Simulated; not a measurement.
Born–Oppenheimer molecular dynamics of C3H3BN2 (9 atoms, charge 0, multiplicity 1). It starts from a relaxed structure.

All numbers below come from RKS PBE-D4/6-31G.

```yaml
ensemble: NVT, Langevin thermostat
time_step: 0.5 fs
steps_asked: 150
set_temperature: 300 K
friction: 0.001 /fs
temperature_schedule: 37 steps to 300 K, then 113 steps to 75 K
seed: 791459
```

Frames 0.5 fs apart, positions in Å, forces in eV/Å.

Velocities at 55.0 fs (Å/ps):

```
C -0.46 6.01 -1.45
B -0.29 1.53 4.08
C 2.56 -4.74 3.33
N -3.53 -0.28 3.51
C -0.29 -1.61 -2.21
N -2.11 -2.80 -5.32
H 18.45 28.89 -2.58
H 1.28 -9.72 -6.55
H -0.64 -4.40 -7.51
```

```xyz
9
Properties=species:S:1:pos:R:3:forces:R:3 time_fs=55.0 energy_less_start_eV=0.107 T=159
C -0.333 -0.466 1.154 -0.08 -0.20 -0.85
B 0.016 0.151 -0.247 0.16 -0.50 -0.04
C 0.852 -0.659 -1.248 -0.96 0.90 1.04
N 1.629 -1.184 -1.953 1.04 -0.92 -1.10
C -0.208 1.599 -0.653 0.00 0.10 0.29
N -0.220 2.763 -0.884 -0.16 0.26 -0.14
H -1.287 -0.104 1.554 0.02 0.27 0.32
H -0.374 -1.573 1.093 0.22 0.24 0.19
H 0.522 -0.151 1.794 -0.24 -0.14 0.27
9
Properties=species:S:1:pos:R:3:forces:R:3 time_fs=55.5 energy_less_start_eV=0.113 T=158
C -0.333 -0.463 1.153 -0.02 -0.47 -0.92
B 0.016 0.152 -0.245 0.22 -0.54 -0.14
C 0.853 -0.661 -1.246 -1.20 1.09 1.27
N 1.627 -1.184 -1.952 1.25 -1.07 -1.29
C -0.208 1.598 -0.654 0.00 0.09 0.29
N -0.221 2.761 -0.887 -0.16 0.28 -0.14
H -1.277 -0.090 1.553 -0.12 0.25 0.38
H -0.373 -1.577 1.090 0.17 0.48 0.23
H 0.521 -0.154 1.790 -0.14 -0.12 0.32
9
Properties=species:S:1:pos:R:3:forces:R:3 time_fs=56.0 energy_less_start_eV=0.120 T=155
C -0.333 -0.460 1.153 0.02 -0.70 -0.96
B 0.016 0.152 -0.243 0.28 -0.55 -0.24
C 0.854 -0.663 -1.244 -1.38 1.23 1.43
N 1.626 -1.184 -1.950 1.41 -1.18 -1.43
C -0.208 1.597 -0.655 0.00 0.08 0.29
N -0.222 2.760 -0.890 -0.15 0.30 -0.15
H -1.268 -0.074 1.553 -0.24 0.23 0.42
H -0.371 -1.581 1.087 0.12 0.68 0.25
H 0.520 -0.156 1.787 -0.04 -0.09 0.37
9
Properties=species:S:1:pos:R:3:forces:R:3 time_fs=56.5 energy_less_start_eV=0.126 T=155
C -0.333 -0.457 1.151 0.04 -0.85 -0.96
B 0.016 0.153 -0.241 0.33 -0.56 -0.33
C 0.855 -0.665 -1.242 -1.48 1.31 1.53
N 1.625 -1.185 -1.949 1.50 -1.24 -1.52
C -0.208 1.597 -0.656 -0.01 0.08 0.29
N -0.223 2.759 -0.893 -0.15 0.31 -0.15
H -1.259 -0.058 1.554 -0.33 0.18 0.44
H -0.369 -1.583 1.085 0.06 0.83 0.28
H 0.519 -0.159 1.785 0.05 -0.06 0.41
9
Properties=species:S:1:pos:R:3:forces:R:3 time_fs=57.0 energy_less_start_eV=0.129 T=153
C -0.334 -0.454 1.150 0.03 -0.93 -0.91
B 0.016 0.153 -0.239 0.37 -0.55 -0.41
C 0.856 -0.667 -1.239 -1.50 1.33 1.54
N 1.623 -1.186 -1.948 1.51 -1.25 -1.53
C -0.208 1.596 -0.657 -0.01 0.09 0.29
N -0.224 2.757 -0.896 -0.15 0.32 -0.15
H -1.252 -0.041 1.556 -0.37 0.12 0.44
H -0.367 -1.583 1.084 0.00 0.91 0.29
H 0.518 -0.162 1.784 0.13 -0.04 0.44
9
Properties=species:S:1:pos:R:3:forces:R:3 time_fs=57.5 energy_less_start_eV=0.127 T=150
C -0.334 -0.451 1.148 -0.01 -0.93 -0.81
B 0.016 0.153 -0.238 0.39 -0.53 -0.48
C 0.856 -0.668 -1.236 -1.44 1.29 1.47
N 1.623 -1.187 -1.947 1.44 -1.21 -1.47
C -0.209 1.595 -0.658 -0.01 0.08 0.29
N -0.225 2.756 -0.899 -0.15 0.32 -0.16
H -1.245 -0.024 1.558 -0.35 0.05 0.41
H -0.364 -1.581 1.084 -0.06 0.94 0.30
H 0.517 -0.165 1.784 0.19 -0.01 0.44
9
Properties=species:S:1:pos:R:3:forces:R:3 time_fs=58.0 energy_less_start_eV=0.121 T=152
C -0.334 -0.449 1.146 -0.07 -0.83 -0.66
B 0.017 0.154 -0.236 0.42 -0.49 -0.53
C 0.856 -0.669 -1.232 -1.29 1.20 1.32
N 1.622 -1.188 -1.946 1.31 -1.12 -1.35
C -0.209 1.595 -0.659 -0.01 0.07 0.29
N -0.226 2.755 -0.901 -0.15 0.34 -0.16
H -1.239 -0.008 1.562 -0.30 -0.05 0.36
H -0.362 -1.577 1.084 -0.12 0.89 0.30
H 0.516 -0.169 1.786 0.22 0.00 0.43
9
Properties=species:S:1:pos:R:3:forces:R:3 time_fs=58.5 energy_less_start_eV=0.113 T=162
C -0.334 -0.447 1.144 -0.12 -0.66 -0.47
B 0.017 0.154 -0.235 0.43 -0.44 -0.58
C 0.855 -0.670 -1.229 -1.08 1.05 1.11
N 1.622 -1.190 -1.946 1.12 -0.99 -1.17
C -0.210 1.594 -0.660 -0.01 0.07 0.29
N -0.227 2.754 -0.904 -0.15 0.34 -0.16
H -1.234 0.009 1.567 -0.22 -0.15 0.29
H -0.360 -1.570 1.085 -0.18 0.77 0.30
H 0.516 -0.172 1.788 0.22 0.01 0.38
9
Properties=species:S:1:pos:R:3:forces:R:3 time_fs=59.0 energy_less_start_eV=0.105 T=171
C -0.334 -0.445 1.142 -0.16 -0.41 -0.24
B 0.017 0.154 -0.233 0.43 -0.38 -0.61
C 0.855 -0.670 -1.225 -0.81 0.86 0.84
N 1.622 -1.192 -1.946 0.87 -0.83 -0.94
C -0.210 1.594 -0.661 0.00 0.08 0.29
N -0.228 2.753 -0.907 -0.15 0.33 -0.16
H -1.229 0.025 1.573 -0.13 -0.26 0.21
H -0.359 -1.562 1.086 -0.24 0.60 0.29
H 0.516 -0.175 1.791 0.20 0.01 0.32
9
Properties=species:S:1:pos:R:3:forces:R:3 time_fs=59.5 energy_less_start_eV=0.099 T=173
C -0.335 -0.443 1.140 -0.19 -0.10 0.02
B 0.018 0.153 -0.232 0.43 -0.30 -0.64
C 0.854 -0.670 -1.221 -0.50 0.64 0.53
N 1.622 -1.194 -1.946 0.60 -0.64 -0.67
C -0.210 1.593 -0.662 0.00 0.09 0.28
N -0.230 2.752 -0.910 -0.15 0.31 -0.16
H -1.224 0.040 1.579 -0.04 -0.37 0.13
H -0.358 -1.552 1.088 -0.30 0.36 0.28
H 0.517 -0.178 1.795 0.16 0.01 0.23
9
Properties=species:S:1:pos:R:3:forces:R:3 time_fs=60.0 energy_less_start_eV=0.097 T=174
C -0.335 -0.441 1.138 -0.20 0.24 0.29
B 0.018 0.153 -0.231 0.41 -0.23 -0.65
C 0.853 -0.671 -1.217 -0.17 0.40 0.19
N 1.622 -1.196 -1.947 0.30 -0.43 -0.39
C -0.211 1.592 -0.662 0.00 0.11 0.28
N -0.231 2.751 -0.913 -0.15 0.29 -0.15
H -1.219 0.055 1.586 0.06 -0.47 0.04
H -0.357 -1.542 1.091 -0.35 0.08 0.26
H 0.519 -0.181 1.799 0.10 0.01 0.14
9
Properties=species:S:1:pos:R:3:forces:R:3 time_fs=60.5 energy_less_start_eV=0.102 T=173
C -0.335 -0.439 1.136 -0.20 0.60 0.57
B 0.018 0.153 -0.230 0.40 -0.14 -0.66
C 0.852 -0.671 -1.213 0.17 0.15 -0.16
N 1.622 -1.198 -1.947 0.00 -0.23 -0.10
C -0.211 1.592 -0.663 0.01 0.13 0.27
N -0.232 2.750 -0.917 -0.15 0.26 -0.14
H -1.215 0.068 1.593 0.15 -0.56 -0.05
H -0.358 -1.531 1.095 -0.39 -0.22 0.24
H 0.520 -0.184 1.804 0.03 0.01 0.03
```

Of the whole run (75 fs, mean temperature of the second half 145 K): The schedule's set-point averaged 150 K over the second half and the system 145 K. A run of 0.075 ps of so small a system gives no equilibrium averages. Limits of this set-up: no polarisation functions.

The run took 6.5 min on 1 thread of Arm Neoverse V1, on a shared host, peak memory 0.11 GiB.
